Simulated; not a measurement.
Reactions of CH7BGeOSi, SMILES `CB1O[SiH]1[GeH3]`.

Isolated molecules relaxed with PBE0-D4/def2-TZVP; ΔE leaves out vibrations. CCSD(T)/CBS adds triple-zeta CCSD(T) − MP2 to the extrapolated MP2 energy (def2 sets, frozen cores). This one scheme is used for every species. DFT in def2-TZVPP. def2 core potentials past Kr. For Ge, I, Se, Sn outer-core shells are correlated without core-valence functions, which leaves a few kJ/mol of doubt a bond. Scalar relativity is left out up to krypton. Each species was taken in one conformer, which may not be the lowest.

```tsv
reaction	CCSD(T)/CBS(def2) (kJ/mol)
`CB1O[SiH]1[GeH3]` + `[Cl][Al]([Cl])[SeH]` → `C[Se][Al]([Cl])[Cl]` + `[GeH3][SiH]1BO1`	67
`CB1O[SiH]1[GeH3]` + `NCS` → `S[CH2][GeH3]` + `CB1O[SiH]1N`	-111
`CB1O[SiH]1[GeH3]` + `NBO` → `CB1O[SiH]1N` + `O[BH][GeH3]`	?
`CB1O[SiH]1[GeH3]` + `[Cl][SnH3]` → `[Cl][SnH2][GeH3]` + `CB1O[SiH2]1`	-32
`CB1O[SiH]1[GeH3]` + `N[SiH](F)Cl` → `F[SiH](Cl)[NH][GeH3]` + `CB1O[SiH2]1`	?
`CB1O[SiH]1[GeH3]` + `O[Si]O` → `CO[Si]O` + `[GeH3][SiH]1BO1`	115
`CB1O[SiH]1[GeH3]` + HI → `[GeH3][I]` + `CB1O[SiH2]1`	?
`CB1O[SiH]1[GeH3]` + `CB(N)Cl` → `C[B](Cl)[GeH3]` + `CB1O[SiH]1N`	90
`CB1O[SiH]1[GeH3]` + `NBS` → `NB[S][GeH3]` + `CB1O[SiH2]1`	-24
`CB1O[SiH]1[GeH3]` + `BNC=C` → `B[N]([GeH3])C=C` + `CB1O[SiH2]1`	20
```

Q: Fill in the missing values. (Estimate.)

A: The calculation gave: `CB1O[SiH]1[GeH3]` + `NBO` → `CB1O[SiH]1N` + `O[BH][GeH3]`: +79.8 kJ/mol; `CB1O[SiH]1[GeH3]` + `N[SiH](F)Cl` → `F[SiH](Cl)[NH][GeH3]` + `CB1O[SiH2]1`: +9.6 kJ/mol; `CB1O[SiH]1[GeH3]` + HI → `[GeH3][I]` + `CB1O[SiH2]1`: -61.6 kJ/mol.

Largest T1 diagnostic: 0.015, for `[GeH3][SiH]1BO1`.

Wall-clock times of runs on species here (2 to 13 atoms): PBE0-D4/def2-TZVPP single point (24 runs), 0.35 to 13 s each on 2 to 4 threads, plus one NVIDIA H100 GPU for one of the runs; PBE0-D4/def2-TZVP vibrational analysis (20 runs), 3.6 s to 2.9 min each on 2 to 4 threads. They ran on various AMD EPYC, Arm Neoverse and Intel Xeon processors (where recorded). Some hosts and some GPUs were shared, so the times are rough. The program was a development build.
